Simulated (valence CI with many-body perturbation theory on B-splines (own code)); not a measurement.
**Lv⁸⁵⁺: calculated level list**

Calculated by valence CI with perturbative core correlation (CI+MBPT): three valence electrons over a frozen Dirac-Fock core [Ar] 3d10, radial functions for each j: 11 s, 11 p, 9 d, 7 f, 5 g, 2 h, 1 i, with the one-electron correlation potential Σ1, the two-electron term Σ2, the three-electron term Σ3, Breit, model QED; selected CI, second order for the rest (own B-spline code, finite nucleus).

The last digits are not significant, and no measured levels were compared; by estimate large intervals hold to a few tenths of a per cent, small ones and those within an open d or f shell to about a per cent. The start configuration was taken from a lighter ion of the sequence.

Levels 1 to 45 of 67, with energies above the lowest level, (4s^2 4p1/2) J=1/2. "Leading %" is the weight of the configuration and term that name the level; weights of strongly mixed levels are sums over their largest components and can fall short. In the jj column 3d3/2^4 stands for four electrons in 3d with j = 3/2. Lifetimes count E1, E2, E3, M1 and M2 decay at the calculated energies, and are blank where another channel may lead or the interval is too uncertain; long ones can be off by a factor of two.

```csv
No.,Configuration,Term,J,E (eV),Leading %,g,Leading jj,Lifetime
1,4s2 4p,2P°,1/2,0.0,100,0.641,4s^2 4p1/2 (100 %),
2,4s 4p2,4P,1/2,219.7,46,2.009,4s 4p1/2^2 (100 %),8.13 ps
3,4s2 4p,2P°,3/2,1195.3,100,1.318,4s^2 4p3/2 (100 %),45.0 ps
4,4s 4p2,4P,3/2,1386.8,86,1.602,4s 4p1/2 4p3/2 (100 %),1.31 ps
5,4s 4p2,2D,5/2,1403.8,65,1.318,4s 4p1/2 4p3/2 (100 %),17.8 ps
6,4s 4p2,2D,3/2,1423.9,54,1.021,4s 4p1/2 4p3/2 (96 %),30.6 fs
7,4s 4p2,2P,1/2,1427.1,67,1.308,4s 4p1/2 4p3/2 (100 %),18.5 fs
8,4s2 4d,2D,3/2,1520.4,95,0.792,4s^2 4d3/2 (95 %),15.0 fs
9,4p3,2P°,3/2,1643.2,47,1.304,4p1/2^2 4p3/2 (94 %),44.6 fs
10,4s 4p 4d,4F°,3/2,1695.3,75,0.514,4s 4p1/2 4d3/2 (98 %),453 fs
11,4s 4p 4d,2F°,5/2,1712.4,37,1.002,4s 4p1/2 4d3/2 (100 %),6.39 ps
12,4s2 4d,2D,5/2,1722.7,99,1.186,4s^2 4d5/2 (99 %),346 fs
13,4s 4p 4d,4D°,1/2,1736.7,52,0.425,4s 4p1/2 4d3/2 (100 %),16.2 fs
14,4s 4p 4d,2P°,3/2,1742.0,33,1.220,4s 4p1/2 4d3/2 (96 %),13.0 fs
15,4s 4p 4d,4P°,5/2,1915.7,38,1.346,4s 4p1/2 4d5/2 (100 %),357 fs
16,4s 4p 4d,2F°,7/2,1930.0,42,1.223,4s 4p1/2 4d5/2 (99 %),399 fs
17,4s 4p 4d,2F°,5/2,1940.4,49,1.034,4s 4p1/2 4d5/2 (99 %),364 fs
18,4s 4p 4d,2P°,3/2,1943.0,40,1.122,4s 4p1/2 4d5/2 (99 %),239 fs
19,4p2 4d,2D,3/2,1946.2,44,0.780,4p1/2^2 4d3/2 (99 %),2.16 ps
20,4s2 4f,2F°,5/2,2043.7,99,0.843,4s^2 4f5/2 (99 %),546 fs
21,4s2 4f,2F°,7/2,2111.1,99,1.130,4s^2 4f7/2 (99 %),1.14 ps
22,4p2 4d,2D,5/2,2164.6,37,1.182,4p1/2^2 4d5/2 (97 %),365 fs
23,4s 4p 4f,4G,5/2,2233.5,67,0.691,4s 4p1/2 4f5/2 (99 %),493 fs
24,4s 4p 4f,2G,7/2,2248.6,37,0.983,4s 4p1/2 4f5/2 (99 %),533 fs
25,4s 4p 4f,2D,5/2,2257.7,31,1.057,4s 4p1/2 4f5/2 (99 %),518 fs
26,4s 4p 4f,4F,3/2,2258.3,46,0.650,4s 4p1/2 4f5/2 (100 %),435 fs
27,4s 4p 4f,4D,7/2,2304.9,39,1.219,4s 4p1/2 4f7/2 (100 %),1.24 ps
28,4s 4p 4f,2G,9/2,2320.0,42,1.172,4s 4p1/2 4f7/2 (100 %),1.34 ps
29,4s 4p 4f,2G,7/2,2324.7,43,1.046,4s 4p1/2 4f7/2 (99 %),1.15 ps
30,4s 4p 4f,2D,5/2,2327.6,42,1.067,4s 4p1/2 4f7/2 (97 %),919 fs
31,4p2 4f,2F°,5/2,2481.6,42,0.841,4p1/2^2 4f5/2 (100 %),434 fs
32,4p2 4f,2F°,7/2,2553.5,38,1.129,4p1/2^2 4f7/2 (100 %),965 fs
33,4s 4p2,4P,5/2,2590.9,65,1.445,4s 4p3/2^2 (100 %),74.9 fs
34,4s 4p2,2S,1/2,2621.7,67,1.962,4s 4p3/2^2 (100 %),25.7 fs
35,4s 4p2,2P,3/2,2626.5,57,1.186,4s 4p3/2^2 (100 %),12.5 fs
36,4p3,4S°,3/2,2828.5,55,1.447,4p1/2 4p3/2^2 (98 %),13.7 fs
37,4p3,2D°,5/2,2831.1,93,1.179,4p1/2 4p3/2^2 (93 %),19.4 fs
38,4p3,2P°,1/2,2846.5,95,0.649,4p1/2 4p3/2^2 (95 %),16.7 fs
39,4s 4p 4d,4D°,3/2,2907.4,45,1.255,4s 4p3/2 4d3/2 (100 %),19.7 fs
40,4s 4p 4d,4P°,1/2,2908.0,82,2.175,4s 4p3/2 4d3/2 (100 %),22.2 fs
41,4s 4p 4d,4D°,5/2,2908.8,41,1.209,4s 4p3/2 4d3/2 (96 %),16.8 fs
42,4s 4p 4d,2F°,7/2,2916.3,47,1.197,4s 4p3/2 4d3/2 (99 %),21.9 fs
43,4s 4p 4d,2D°,3/2,2938.5,58,0.982,4s 4p3/2 4d3/2 (98 %),10.0 fs
44,4s 4p 4d,2F°,5/2,2944.2,63,0.953,4s 4p3/2 4d3/2 (97 %),8.93 fs
45,4s 4p 4d,2P°,1/2,2947.9,70,0.580,4s 4p3/2 4d3/2 (96 %),8.75 fs
```

The ionisation energy to 4s2 1S_0 of the next ion comes out as 8659.1 eV. All 67 levels together are meant to be complete up to 3359.0 eV.

Timing: the calculation behind this took 2 min (wall time) on one thread of Arm Neoverse V1. The host was shared, so the time is rough.
